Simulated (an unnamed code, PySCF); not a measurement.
Noncovalent pair: HF (SMILES F) (first 2 atoms) with H4OSi (SMILES O[SiH3]); geometry from B3LYP-D3(BJ)/def2-TZVP, rigid monomers moved along the line of their centres of mass till H2···O3 is 2.35 Å.
(charge 0, multiplicity 1):
```xyz
8

F      1.0115    -1.0279     0.1895
H      0.8410    -0.8343     1.0964
O      0.2519    -0.2281     3.2910
Si    -0.9512     0.7950     3.8385
H      0.8047    -0.6852     3.9307
H     -1.9221     0.0469     4.6678
H     -1.5877     1.3192     2.6189
H     -0.3651     1.8872     4.6470
```

Monomers are frozen at their geometry in the pair; levels with a basis set take the counterpoise correction. Rows marked so take none.

Correlated levels freeze the cores. CBS: X⁻³ extrapolation of the correlation energy, Hartree–Fock from the larger set. Rows in 3-21G, 6-311+G**, 6-31G*, STO-3G carry no dispersion term and start afresh at each structure (6-31G* with six Cartesian d functions). MP2/6-31G* freezes PySCF's default core.

The values were computed with the unnamed code (Gaussian basis) for Hartree–Fock, density functionals and correlated methods; PySCF for 3-21G rows, 6-311+G** rows, 6-31G* rows, STO-3G rows, the dispersion terms. Values without a source in brackets are computed.

Other levels give for the interaction energy: PBE/def2-TZVPPD -211.0; B3LYP/def2-TZVPPD -206.5; B3LYP-D3(BJ)/def2-TZVPPD -231.7; wB97M-V/def2-TZVPPD -220.2; MP2/CBS(aug-cc-pV(D+d)Z, aug-cc-pV(T+d)Z) + ΔCCSD(T)/aug-cc-pV(D+d)Z -220.1 meV.

Task: What do these common cheap choices give for the same quantity: HF/STO-3G (no counterpoise), HF/6-31G*, BP86/6-31G* (no counterpoise), B3LYP/3-21G (no counterpoise), B3LYP/6-31G* (no counterpoise), B3LYP/6-311+G** (no counterpoise), M06-2X/6-31G* (no counterpoise), MP2/6-31G*?

Result: HF/STO-3G (no counterpoise) -156.7; HF/6-31G* -241.8; BP86/6-31G* (no counterpoise) -233.3; B3LYP/3-21G (no counterpoise) -378.0; B3LYP/6-31G* (no counterpoise) -265.3; B3LYP/6-311+G** (no counterpoise) -268.8; M06-2X/6-31G* (no counterpoise) -270.7; MP2/6-31G* -238.9 meV. They span -378.0 to -156.7 meV.

The unnamed code is a first-principles code.
